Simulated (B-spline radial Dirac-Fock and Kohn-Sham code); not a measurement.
Method: ΔSCF Dirac-Fock with Breit, self-energy and vacuum polarisation, finite nucleus, configuration average. Computed with a B-spline atomic structure program. The model has no electron correlation.

Q: An atom or ion in its tabulated ground configuration has these computed binding energies (the last is its least bound level). Which is it?

| level | binding energy (eV) |
| --- | --- |
| K | 132766.4 |
| L1 | 31241.6 |
| L3 | 25921.1 |
| M1 | 12505.3 |
| M2,3 | 11414.9 |

A: Am⁸⁰⁺: Z = 95 with 15 electrons, [Ne] 3s2 3p3. The hydrogen-like estimate √(E/Ry) = 98.8 for the K level lies 3.8 above Z (screening lowers it, relativity raises it); the outermost level, at 11414.9 eV, points to the charge.

Q: Identify the element and charge state from the binding energies below (tabulated ground configuration; the least bound level is included).

```
level  binding energy (eV)
   L1              25302.3
   M2               6183.7
   M5               4165.6
   N3               1290.6
   N4                995.6
   P3                52.39
 O6,7                36.25
```

A: Bk³⁺: Z = 97 with 94 electrons, [Rn] 5f8.
